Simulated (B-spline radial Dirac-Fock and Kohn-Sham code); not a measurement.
Muonic isotope shifts in curium

Model: the Dirac equation of a negative muon with reduced mass in the field of a spherical finite nucleus, with the Uehling potential to all orders; nuclear polarisation, deformation, hyperfine structure, self-energy, higher-order vacuum polarisation, relativistic recoil and electron screening are left out. Program: a radial finite-basis atomic code. Nuclear charge: Fermi distribution (skin thickness 2.3 fm); radii from Angeli and Marinova (2013). Reference ²⁴⁵Cm, radius 5.8475 fm: 2p3/2 → 1s1/2 6730 keV, 3d5/2 → 2p3/2 3253 keV.

```tsv
A	radius (fm)	δ⟨r²⟩ (fm²)	shift 2p3/2 → 1s (keV)	shift 3d5/2 → 2p3/2 (keV)
242	5.8285	-0.222	+20.89	+3.42
244	5.8429	-0.054	+5.05	+0.83
246	5.8562	+0.102	-9.53	-1.57
248	5.8687	+0.248	-23.19	-3.83
```

Values without a named source are computed, but for edge energies of neutral atoms, which are taken from tables.
